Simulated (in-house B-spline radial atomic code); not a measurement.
The outermost shell (largest non-relativistic mean radius) with and without relativity; Dirac values are averaged over j. Computed with an all-electron radial atomic-structure program (B-spline basis): non-relativistic Hartree-Fock and Dirac-Hartree-Fock, averages of the configuration (point nuclei without relativity, finite nuclei with it).

For ions that NIST doesn't list, the configuration is carried over from the isoelectronic series.

| ion | configuration | outermost shell | radius non-relativistic (bohr) | radius Dirac (bohr) | radius change (%) | level non-relativistic (eV) | level Dirac (eV) | spin-orbit splitting (eV) |
| --- | --- | --- | --- | --- | --- | --- | --- | --- |
| Ar6+ | [Ne] 3s2 | 3s | 1.2009 | 1.1965 | -0.37024 | -122.040 | -122.47 | - |
| Ba6+ | [Kr] 4d10 5s2 5p2 | ? | ? | ? | ? | ? | ? | ? |
| Os6+ | [Xe] 4f14 5d2 | 5d | 1.4171 | 1.4306 | 0.95172 | -86.087 | -84.385 | 1.5118 |
| Rn6+ | [Xe] 4f14 5d10 6s2 | ? | ? | ? | ? | ? | ? | ? |
| Ra6+ | [Xe] 4f14 5d10 6s2 6p2 | 6p | 1.9174 | 1.8463 | -3.7108 | -76.410 | -78.861 | 7.7343 |
| Ts6+ | [Rn] 5f14 6d10 7s1 | 7s | 2.1831 | 1.7332 | -20.607 | -68.760 | -89.521 | - |

(1) Fill in the row of Ba6+.

(2) Fill in the row of Rn6+.

Answers

(1) outermost shell: 5p; radius non-relativistic (bohr): 1.7216; radius Dirac (bohr): 1.6992; radius change (%): -1.3067; level non-relativistic (eV): -84.169; level Dirac (eV): -85.014; spin-orbit splitting (eV): 2.8133.

(2) outermost shell: 6s; radius non-relativistic (bohr): 1.8854; radius Dirac (bohr): 1.7063; radius change (%): -9.4965; level non-relativistic (eV): -79.713; level Dirac (eV): -88.68.

Run times: 12 timed runs behind this took 0.03 to 2.6 s of wall time each (median 0.46 s), on one thread (processor not recorded).
